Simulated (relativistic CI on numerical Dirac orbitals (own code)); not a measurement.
**Inner-shell lines of Eu39+**

Calculated at this level of theory: Dirac-Coulomb-Breit CI, orbitals from a KLI potential per configuration, QED by a radiative potential, valence Slater integrals scaled by 0.9 (own radial code, finite nucleus).

CI space (outside the closed core 1s2 2s2 3s2 3p6): 2p6 3d6, 2p5 3d7, 2p5 3d6 4s. Levels of other configurations are missing.

The table holds the strongest lines. The upper levels have an inner-shell vacancy. Auger decay, open to those above the ionisation limit, is not computed, and radiative decays to configurations outside the model are missing too. Absolute energies can be off by a few tenths of a per cent, and at this charge the scaling can make term splittings too narrow, so close lines can change order. LS names give the leading component, which can be well under half, for lower levels too. Brackets number the levels in order of energy.

```tsv
E (eV)	Upper	Lower	A (s⁻¹)	gA (s⁻¹)
5990.2	2p5 3d7 1D°_2 [100]	2p6 3d6 1D_2 [29]	6.01e+14	3.00e+15
5990.6	2p5 3d7 3I°_6 [83]	2p6 3d6 1I_6 [21]	2.62e+14	3.40e+15
5990.9	2p5 3d7 1G°_4 [90]	2p6 3d6 1G_4 [24]	3.47e+14	3.12e+15
5991.6	2p5 3d7 3H°_5 [56]	2p6 3d6 3G_5 [8]	3.65e+14	4.01e+15
5996.9	2p5 3d7 3G°_5 [86]	2p6 3d6 3H_5 [19]	2.65e+14	2.91e+15
5997.0	2p5 3d7 3H°_6 [61]	2p6 3d6 3H_6 [7]	6.29e+14	8.17e+15
5998.0	2p5 3d7 3F°_4 [58]	2p6 3d6 5D_4 [5]	4.24e+14	3.82e+15
6000.0	2p5 3d7 5D°_3 [57]	2p6 3d6 5D_3 [4]	6.78e+14	4.75e+15
6000.2	2p5 3d7 3D°_2 [106]	2p6 3d6 3F_3 [32]	6.54e+14	3.27e+15
6000.3	2p5 3d7 1F°_3 [74]	2p6 3d6 3G_4 [13]	4.89e+14	3.42e+15
6001.1	2p5 3d7 3F°_4 [42]	2p6 3d6 5D_4 [1]	8.93e+14	8.04e+15
6002.0	2p5 3d7 1F°_3 [104]	2p6 3d6 1G_4 [30]	7.79e+14	5.45e+15
6002.1	2p5 3d7 1G°_4 [77]	2p6 3d6 3G_4 [13]	3.59e+14	3.23e+15
6002.3	2p5 3d7 3D°_2 [79]	2p6 3d6 3F_3 [15]	6.40e+14	3.20e+15
6002.6	2p5 3d7 3F°_3 [69]	2p6 3d6 3G_3 [10]	5.10e+14	3.57e+15
6005.9	2p5 3d7 3D°_3 [101]	2p6 3d6 3F_4 [27]	8.08e+14	5.66e+15
6006.6	2p5 3d7 3G°_3 [98]	2p6 3d6 1G_4 [24]	5.41e+14	3.79e+15
6006.6	2p5 3d7 3G°_4 [92]	2p6 3d6 3H_5 [19]	7.75e+14	6.98e+15
6006.8	2p5 3d7 1H°_5 [95]	2p6 3d6 1I_6 [21]	9.72e+14	1.07e+16
6007.2	2p5 3d7 3D°_2 [93]	2p6 3d6 3D_3 [20]	6.87e+14	3.44e+15
6008.0	2p5 3d7 3D°_3 [45]	2p6 3d6 5D_4 [1]	9.60e+14	6.72e+15
6009.7	2p5 3d7 3G°_5 [70]	2p6 3d6 3H_6 [7]	8.81e+14	9.69e+15
6010.6	2p5 3d7 3F°_4 [71]	2p6 3d6 3G_5 [8]	9.38e+14	8.44e+15
6011.7	2p5 3d7 3G°_3 [94]	2p6 3d6 3H_4 [18]	6.09e+14	4.26e+15
6011.7	2p5 3d7 3G°_3 [67]	2p6 3d6 5D_4 [5]	8.09e+14	5.67e+15
6601.4	2p5 3d7 3G°_5 [126]	2p6 3d6 3F_4 [27]	2.91e+14	3.20e+15
6607.3	2p5 3d7 3F°_3 [112]	2p6 3d6 3G_4 [13]	5.37e+14	3.76e+15
6608.3	2p5 3d7 3I°_6 [120]	2p6 3d6 1I_6 [21]	3.60e+14	4.68e+15
6609.3	2p5 3d7 3G°_5 [108]	2p6 3d6 3G_5 [8]	2.69e+14	2.95e+15
6609.5	2p5 3d7 3G°_5 [108]	2p6 3d6 3H_6 [7]	5.74e+14	6.31e+15
6611.7	2p5 3d7 5D°_4 [107]	2p6 3d6 5D_4 [5]	2.97e+14	2.67e+15
6614.4	2p5 3d7 3H°_4 [121]	2p6 3d6 3H_4 [18]	3.54e+14	3.18e+15
6615.8	2p5 3d7 1G°_4 [138]	2p6 3d6 1G_4 [30]	6.80e+14	6.12e+15
6616.4	2p5 3d7 3D°_3 [140]	2p6 3d6 1G_4 [30]	4.53e+14	3.17e+15
6620.3	2p5 3d7 3G°_5 [126]	2p6 3d6 1I_6 [21]	5.37e+14	5.90e+15
```

The run behind this needed 1.3 s of wall time on one thread (processor not recorded).
